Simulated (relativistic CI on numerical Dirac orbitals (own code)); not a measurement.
# Judd-Ofelt analysis for Es⁴⁺

Computed by Dirac-Coulomb-Breit CI, KLI orbitals optimised for each configuration, model QED (radiative potential, 1s self-energy scaled to tabulated hydrogen-like ionisation energies), valence Slater integrals scaled by 0.7 (own radial code, finite nucleus).

Configuration 5f9 alone, in intermediate coupling. Take Ω₂ = 5.29, Ω₄ = 3.84, Ω₆ = 3.35 (10⁻²⁰ cm²) and refractive index n = 2.05 as given. A_ED = 64π⁴e²ν³ n(n² + 2)²/[27h(2J + 1)] Σ Ω_λ |U^λ|², in Gaussian units with ν in cm⁻¹, and A_MD is n³ times the free-ion magnetic-dipole rate; a dash marks a rate that is forbidden or under 2 % of the level's free-ion decay.

Emitting level 4D°_1/2 at 18821 cm⁻¹ (radiative decay alone: multiphonon quenching in a host is left out, and the level can lie too high or too low):

| To | ν (cm⁻¹) | U² squared | U⁴ squared | U⁶ squared | Free-ion A(M1) (s⁻¹) |
| --- | --- | --- | --- | --- | --- |
| 6H°_15/2 | 18821 | 0.0000 | 0.0000 | 0.0000 | - |
| 4F°_9/2 | 12332 | 0.0000 | 0.0560 | 0.0000 | - |
| 4G°_11/2 | 11559 | 0.0000 | 0.0000 | 0.1607 | - |
| 6H°_13/2 | 8848 | 0.0000 | 0.0000 | 0.0603 | - |
| 4D°_3/2 | 7042 | 0.0307 | 0.0000 | 0.0000 | 21.1 |
| 6F°_11/2 | 4972 | 0.0000 | 0.0000 | 0.0576 | - |
| 6H°_9/2 | 3676 | 0.0000 | 0.0641 | 0.0000 | - |
| 6F°_7/2 | 3480 | 0.0000 | 0.0684 | 0.0000 | - |
| 6H°_15/2 | 3304 | 0.0000 | 0.0000 | 0.0000 | - |
| 6H°_7/2 | 2772 | 0.0000 | 0.0660 | 0.0000 | - |
| 4G°_5/2 | 2408 | 0.0513 | 0.0000 | 0.0000 | - |

(1) Give the rates, branching ratios and the radiative lifetime.

## Answers

(1) The rates are:

| To | λ (nm) | A_ED (s⁻¹) | A_MD (s⁻¹) | β (%) |
| --- | --- | --- | --- | --- |
| 6H°_15/2 | 531 | 0 | 0 | 0.0 |
| 4F°_9/2 | 811 | 1280 | 0 | 26.1 |
| 4G°_11/2 | 865 | 2640 | 0 | 53.8 |
| 6H°_13/2 | 1130 | 444 | 0 | 9.1 |
| 4D°_3/2 | 1420 | 180 | 182 | 7.4 |
| 6F°_11/2 | 2011 | 75.1 | 0 | 1.5 |
| 6H°_9/2 | 2720 | 38.8 | 0 | 0.8 |
| 6F°_7/2 | 2874 | 35.1 | 0 | 0.7 |
| 6H°_15/2 | 3026 | 0 | 0 | 0.0 |
| 6H°_7/2 | 3608 | 17.1 | 0 | 0.3 |
| 4G°_5/2 | 4152 | 12 | 0 | 0.2 |

τ_rad = 2.04e-04 s. Computed level positions enter as ν³, so measured ones would change the rates. For the strongest line (865 nm) and an assumed effective width Δλ = 22 nm (300 cm⁻¹), the Füchtbauer-Ladenburg formula σ = λ⁴A/(8πcn²Δλ) gives a peak emission cross-section of 2.1 × 10⁻²⁰ cm².

Time and hardware: the calculation behind this took 0.15 s (wall time) on one thread (processor not recorded).
